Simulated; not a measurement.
## Nudged elastic band run: BCl2H5OSi

The input (input.yaml):

```yaml
crystal:
  periodic: [false, false, false]
  atoms:
    - { symbol: B, position_ang: [0.092657, -0.099116, 0.170172] }
    - { symbol: H, position_ang: [0.660601, 0.469778, 1.068563] }
    - { symbol: Cl, position_ang: [1.202771, -0.65514, -1.185822] }
    - { symbol: Cl, position_ang: [-1.423178, 0.743512, -0.404922] }
    - { symbol: O, position_ang: [-0.416526, -1.497834, 0.760761] }
    - { symbol: Si, position_ang: [-0.527456, -2.942855, -0.239286] }
    - { symbol: H, position_ang: [0.803269, -3.582635, -0.290354] }
    - { symbol: H, position_ang: [-1.467862, -3.74536, 0.593805] }
    - { symbol: H, position_ang: [-1.134098, -2.62162, -1.549253] }
    - { symbol: H, position_ang: [-1.144879, -1.350129, 1.383236] }
basis:
  gaussian: { orbitals: def2-SVP }
hamiltonian:
  xc: pbe0
  dispersion: d4
neb:
  order_check: false
  images: 7
  f_tol: 0.05
  max_iterations: 60
  final_atoms:
    - { symbol: B, position_ang: [0.20322261, -0.42926851, -0.71157091] }
    - { symbol: H, position_ang: [-0.66781219, -0.21052999, 2.24518535] }
    - { symbol: Cl, position_ang: [1.554741, 0.68299157, -0.80759264] }
    - { symbol: Cl, position_ang: [-1.44433604, 0.20955652, -0.84123357] }
    - { symbol: O, position_ang: [0.41710819, -1.73447595, -0.54880406] }
    - { symbol: Si, position_ang: [-0.6458227, -3.04557085, -0.40917416] }
    - { symbol: H, position_ang: [0.216497, -4.24110082, -0.22751318] }
    - { symbol: H, position_ang: [-1.52590123, -2.84493166, 0.77387606] }
    - { symbol: H, position_ang: [-1.45071802, -3.16003981, -1.6559081] }
    - { symbol: H, position_ang: [-0.01167961, -0.50802951, 2.48963521] }
  initial_path:
    images:
      - { positions_ang: [[0.092657, -0.099116, 0.170172], [0.660601, 0.469778, 1.068563], [1.202771, -0.65514, -1.185822], [-1.423178, 0.743512, -0.404922], [-0.416526, -1.497834, 0.760761], [-0.527456, -2.942855, -0.239286], [0.803269, -3.582635, -0.290354], [-1.467862, -3.74536, 0.593805], [-1.134098, -2.62162, -1.549253], [-1.144879, -1.350129, 1.383236]] }
      - { positions_ang: [[0.05276196, -0.07102363, 0.1287689], [0.49598294, 0.35149344, 1.1871525], [1.27685361, -0.46821799, -1.13833357], [-1.49647054, 0.54614022, -0.51694986], [-0.28802534, -1.52564932, 0.7004292], [-0.55788701, -2.93952668, -0.23008956], [0.67761899, -3.69551711, -0.29241787], [-1.54957192, -3.64460244, 0.59612066], [-1.12639718, -2.60656067, -1.54703725], [-0.83956652, -1.22793482, 1.41925684]] }
      - { positions_ang: [[0.01286692, -0.04293125, 0.08736581], [0.33136488, 0.23320888, 1.30574201], [1.35093623, -0.28129598, -1.09084513], [-1.56976307, 0.34876845, -0.62897772], [-0.15952468, -1.55346465, 0.64009741], [-0.58831803, -2.93619836, -0.22089311], [0.55196898, -3.80839922, -0.29448175], [-1.63128184, -3.54384487, 0.59843632], [-1.11869635, -2.59150135, -1.54482151], [-0.53425403, -1.10574064, 1.45527767]] }
      - { positions_ang: [[-0.02702812, -0.01483888, 0.04596271], [0.16674683, 0.11492432, 1.42433151], [1.42501884, -0.09437397, -1.0433567], [-1.64305561, 0.15139667, -0.74100557], [-0.03102403, -1.58127997, 0.57976561], [-0.61874904, -2.93287004, -0.21169667], [0.42631896, -3.92128134, -0.29654562], [-1.71299176, -3.44308731, 0.60075198], [-1.11099553, -2.57644202, -1.54260576], [-0.22894155, -0.98354646, 1.49129851]] }
      - { positions_ang: [[-0.06692316, 0.0132535, 0.00455961], [0.00212877, -0.00336024, 1.54292102], [1.49910145, 0.09254804, -0.99586826], [-1.71634814, -0.04597511, -0.85303343], [0.09747663, -1.60909529, 0.51943382], [-0.64918005, -2.92954172, -0.20250023], [0.30066895, -4.03416345, -0.2986095], [-1.79470168, -3.34232974, 0.60306764], [-1.10329471, -2.5613827, -1.54039001], [0.07637093, -0.86135229, 1.52731934]] }
      - { positions_ang: [[0.00061329, -0.09737701, -0.17447302], [-0.16535647, -0.05515268, 1.7184871], [1.51301134, 0.24015892, -0.94879936], [-1.64834512, 0.0179078, -0.85008347], [0.17738452, -1.64044046, 0.25237435], [-0.64834072, -2.958549, -0.25416871], [0.27962596, -4.08589779, -0.28083542], [-1.72750156, -3.21798022, 0.64576975], [-1.19015053, -2.71104698, -1.56926954], [0.0543583, -0.77302159, 1.76789831]] }
      - { positions_ang: [[0.06814973, -0.20800751, -0.35350565], [-0.33284171, -0.10694511, 1.89405319], [1.52692123, 0.3877698, -0.90173045], [-1.58034209, 0.08179071, -0.8471335], [0.25729241, -1.67178562, -0.01468512], [-0.64750138, -2.98755628, -0.30583719], [0.25858298, -4.13763213, -0.26306134], [-1.66030145, -3.0936307, 0.68847185], [-1.27700636, -2.86071125, -1.59814906], [0.03234566, -0.6846909, 2.00847727]] }
      - { positions_ang: [[0.13568617, -0.31863801, -0.53253828], [-0.50032695, -0.15873755, 2.06961927], [1.54083112, 0.53538069, -0.85466154], [-1.51233907, 0.14567362, -0.84418353], [0.3372003, -1.70313079, -0.28174459], [-0.64666204, -3.01656357, -0.35750568], [0.23753999, -4.18936647, -0.24528726], [-1.59310134, -2.96928118, 0.73117395], [-1.36386219, -3.01037553, -1.62702858], [0.01033302, -0.5963602, 2.24905624]] }
      - { positions_ang: [[0.20322261, -0.42926851, -0.71157091], [-0.66781219, -0.21052999, 2.24518535], [1.554741, 0.68299157, -0.80759264], [-1.44433604, 0.20955652, -0.84123357], [0.41710819, -1.73447595, -0.54880406], [-0.6458227, -3.04557085, -0.40917416], [0.216497, -4.24110082, -0.22751318], [-1.52590123, -2.84493166, 0.77387606], [-1.45071802, -3.16003981, -1.6559081], [-0.01167961, -0.50802951, 2.48963521]] }
```

Command:

```bash
$ dft run input.yaml --threads 2 --pin off --max-ram 3072MiB --backend cpu --events-out ev --progress --plain --runs-dir out
```

Output, in part (warnings, iteration lines, the closing report on the highest movable image, with atoms numbered from 0):

```
NEB end point (image 0): max|allowed force component| = 1.474e-2 eV/Å (the criterion of neb.relax_end_points is 1.000e-2)
NEB end point (image 8): max|allowed force component| = 5.861e-3 eV/Å (the criterion of neb.relax_end_points is 1.000e-2)
NEB iter   1: max|band force component| = 6.364e0 eV/Å  barrier→ = 3.1102 eV  barrier← = 3.7485 eV  Δτ_max = 0.2000 Å  (231 SCF iters)
NEB iter   2: max|band force component| = 3.961e0 eV/Å  barrier→ = 1.9621 eV  barrier← = 2.6004 eV  Δτ_max = 0.2000 Å  (207 SCF iters)
NEB iter   3: max|band force component| = 2.205e0 eV/Å  barrier→ = 1.2391 eV  barrier← = 1.8775 eV  Δτ_max = 0.2000 Å  (214 SCF iters)
NEB iter   4: max|band force component| = 3.461e0 eV/Å  barrier→ = 1.1626 eV  barrier← = 1.8010 eV  Δτ_max = 0.1000 Å  (199 SCF iters)
NEB iter   5: max|band force component| = 1.022e0 eV/Å  barrier→ = 1.0826 eV  barrier← = 1.7209 eV  Δτ_max = 0.2000 Å  (202 SCF iters)
NEB iter   6: max|band force component| = 1.143e0 eV/Å  barrier→ = 0.8076 eV  barrier← = 1.4460 eV  Δτ_max = 0.1009 Å  (201 SCF iters)
NEB iter   7: max|band force component| = 9.411e-1 eV/Å  barrier→ = 0.6484 eV  barrier← = 1.2867 eV  Δτ_max = 0.1004 Å  (196 SCF iters)
NEB iter   8: max|band force component| = 1.249e0 eV/Å  barrier→ = 0.6479 eV  barrier← = 1.2863 eV  Δτ_max = 0.0503 Å  (202 SCF iters)
NEB iter   9: max|band force component| = 1.707e0 eV/Å  barrier→ = 0.6480 eV  barrier← = 1.2863 eV  CI = image 5  Δτ_max = 0.1006 Å  (203 SCF iters)
NEB iter  10: max|band force component| = 1.665e0 eV/Å  barrier→ = 0.7466 eV  barrier← = 1.3849 eV  CI = image 5  Δτ_max = 0.1010 Å  (198 SCF iters)
NEB iter  11: max|band force component| = 1.608e0 eV/Å  barrier→ = 0.8797 eV  barrier← = 1.5180 eV  CI = image 5  Δτ_max = 0.2000 Å  (194 SCF iters)
NEB iter  12: max|band force component| = 7.312e-1 eV/Å  barrier→ = 1.0960 eV  barrier← = 1.7343 eV  CI = image 5  Δτ_max = 0.2000 Å  (195 SCF iters)
NEB iter  13: max|band force component| = 1.943e0 eV/Å  barrier→ = 1.2439 eV  barrier← = 1.8822 eV  CI = image 5  Δτ_max = 0.1003 Å  (206 SCF iters)
NEB iter  14: max|band force component| = 3.337e-1 eV/Å  barrier→ = 1.1490 eV  barrier← = 1.7874 eV  CI = image 5  Δτ_max = 0.1940 Å  (189 SCF iters)
NEB iter  15: max|band force component| = 4.285e-1 eV/Å  barrier→ = 1.1402 eV  barrier← = 1.7785 eV  CI = image 5  Δτ_max = 0.0968 Å  (189 SCF iters)
NEB iter  16: max|band force component| = 2.532e-1 eV/Å  barrier→ = 1.1373 eV  barrier← = 1.7757 eV  CI = image 5  Δτ_max = 0.0979 Å  (191 SCF iters)
NEB iter  17: max|band force component| = 1.039e0 eV/Å  barrier→ = 1.1294 eV  barrier← = 1.7678 eV  CI = image 5  Δτ_max = 0.0501 Å  (198 SCF iters)
NEB iter  18: max|band force component| = 3.003e-1 eV/Å  barrier→ = 1.1241 eV  barrier← = 1.7625 eV  CI = image 5  Δτ_max = 0.1008 Å  (197 SCF iters)
NEB iter  19: max|band force component| = 2.880e-1 eV/Å  barrier→ = 1.1195 eV  barrier← = 1.7578 eV  CI = image 5  Δτ_max = 0.0806 Å  (201 SCF iters)
NEB iter  20: max|band force component| = 9.425e-2 eV/Å  barrier→ = 1.1170 eV  barrier← = 1.7553 eV  CI = image 5  Δτ_max = 0.0992 Å  (203 SCF iters)
NEB iter  21: max|band force component| = 2.315e-1 eV/Å  barrier→ = 1.1161 eV  barrier← = 1.7544 eV  CI = image 5  Δτ_max = 0.0498 Å  (201 SCF iters)
NEB iter  22: max|band force component| = 2.075e-1 eV/Å  barrier→ = 1.1158 eV  barrier← = 1.7541 eV  CI = image 5  Δτ_max = 0.0497 Å  (195 SCF iters)
NEB iter  23: max|band force component| = 2.059e-1 eV/Å  barrier→ = 1.1156 eV  barrier← = 1.7540 eV  CI = image 5  Δτ_max = 0.0497 Å  (177 SCF iters)
NEB iter  24: max|band force component| = 2.258e-1 eV/Å  barrier→ = 1.1156 eV  barrier← = 1.7539 eV  CI = image 5  Δτ_max = 0.0251 Å  (189 SCF iters)
NEB iter  25: max|band force component| = 2.164e-1 eV/Å  barrier→ = 1.1156 eV  barrier← = 1.7539 eV  CI = image 5  Δτ_max = 0.0252 Å  (191 SCF iters)
NEB iter  26: max|band force component| = 3.912e-2 eV/Å  barrier→ = 1.1156 eV  barrier← = 1.7539 eV  CI = image 5  Δτ_max = 0.0000 Å  (366 SCF iters)
Total energy: -35702.77396094 eV, -1312.0527428553 hartree
Atom 0 at    -0.043376    -0.214730     0.080917 Å, force     0.002958    -0.000645     0.001596 eV/Å
Atom 1 at     0.117195     0.070061     1.395543 Å, force    -0.000632    -0.000088    -0.001068 eV/Å
Atom 2 at     1.226608     0.639260    -0.839019 Å, force    -0.000171    -0.000080     0.000409 eV/Å
Atom 3 at    -1.756855     0.131866    -0.358938 Å, force    -0.001758     0.000334    -0.000515 eV/Å
Atom 4 at     0.229335    -1.694613     0.283002 Å, force     0.004046    -0.000112     0.000225 eV/Å
Atom 5 at    -0.674037    -3.032939    -0.278368 Å, force    -0.001910    -0.000079    -0.000458 eV/Å
Atom 6 at     0.135569    -4.221949     0.095288 Å, force     0.000160     0.000168    -0.000648 eV/Å
Atom 7 at    -1.998656    -3.073912     0.396691 Å, force     0.000277    -0.000219     0.000957 eV/Å
Atom 8 at    -0.811973    -2.913240    -1.752240 Å, force    -0.000334     0.000059     0.000319 eV/Å
Atom 9 at     0.221488    -0.971203     1.284023 Å, force    -0.002637     0.000663    -0.000815 eV/Å
Dipole moment:    -0.070435    -0.547622     0.320058 e Å
```

The run converged. The profile has 2 maxima (images 2, 5) with wells between them (image 3): this band takes more than one step, which may be the mechanism or a detour left from its start path. Neighbouring images differ by up to 1.5 eV, so the band resolves the path poorly. A vibrational analysis at the climbing image gives one clearly imaginary mode, 1412i cm⁻¹: a first-order saddle point. The orbitals stay closed-shell, which can raise the energy where a bond breaks towards radicals; this wasn't checked here.

Final band (atoms are numbered from 1 in the order of the input):

```json
{"image": "0", "path coordinate (Å)": "0.00", "energy (eV)": "0.00", "B1–H2 (Å)": "1.21", "O5–H10 (Å)": "0.97", "H2–H10 (Å)": "2.58"}
{"image": "1", "path coordinate (Å)": "0.97", "energy (eV)": "0.05", "B1–H2 (Å)": "1.21", "O5–H10 (Å)": "0.97", "H2–H10 (Å)": "2.41"}
{"image": "2", "path coordinate (Å)": "1.93", "energy (eV)": "0.07", "B1–H2 (Å)": "1.21", "O5–H10 (Å)": "0.97", "H2–H10 (Å)": "2.30"}
{"image": "3", "path coordinate (Å)": "2.90", "energy (eV)": "0.03", "B1–H2 (Å)": "1.21", "O5–H10 (Å)": "0.97", "H2–H10 (Å)": "2.45"}
{"image": "4", "path coordinate (Å)": "3.87", "energy (eV)": "0.08", "B1–H2 (Å)": "1.21", "O5–H10 (Å)": "0.97", "H2–H10 (Å)": "2.16"}
{"image": "5", "path coordinate (Å)": "4.84", "energy (eV)": "1.12", "B1–H2 (Å)": "1.35", "O5–H10 (Å)": "1.24", "H2–H10 (Å)": "1.05"}
{"image": "6", "path coordinate (Å)": "5.84", "energy (eV)": "-0.36", "B1–H2 (Å)": "2.24", "O5–H10 (Å)": "2.16", "H2–H10 (Å)": "0.76"}
{"image": "7", "path coordinate (Å)": "6.84", "energy (eV)": "-0.62", "B1–H2 (Å)": "2.96", "O5–H10 (Å)": "2.90", "H2–H10 (Å)": "0.76"}
{"image": "8", "path coordinate (Å)": "7.84", "energy (eV)": "-0.64", "B1–H2 (Å)": "3.09", "O5–H10 (Å)": "3.30", "H2–H10 (Å)": "0.76"}
```

Time of the run: 9.3 min on 2 threads of Arm Neoverse V1, on a shared host, peak memory 0.26 GiB.
